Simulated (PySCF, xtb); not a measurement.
CI3, SMILES I[C-](I)I, charge -1.

Geometry optimised at B3LYP-D3(BJ)/def2-SVPD. The def2 effective core potentials stand for the cores of I; spin–orbit coupling is left out.

Method: C-PCM-B3LYP/def2-SVPD in PySCF 2.14.0.

The values are the electrostatic part of the solvation free energy, E(continuum) − E(gas) at the gas-phase geometry, in a cavity of scaled van der Waals radii (PySCF's table); cavitation and dispersion terms are not included. In vacuum the orbital gap is 3.06 eV.

```tsv
solvent	ε	ΔG(elec) (kcal/mol)	gap (eV)
water	78.36	-43.7	3.13
toluene	2.37	-25.3	3.10
N,N-dimethylformamide	37.22	…	…
```

### Question
Complete the blanks. (The exact figures need the calculation; the answer reports its results.)

### Answer

- N,N-dimethylformamide, ΔG(elec) (kcal/mol): -43.0
- N,N-dimethylformamide, gap (eV): 3.13

For comparison, GFN2-xTB/ALPB(water) (xtb, at the GFN2-xTB geometry, all terms of that model) gives -42.9 kcal/mol.
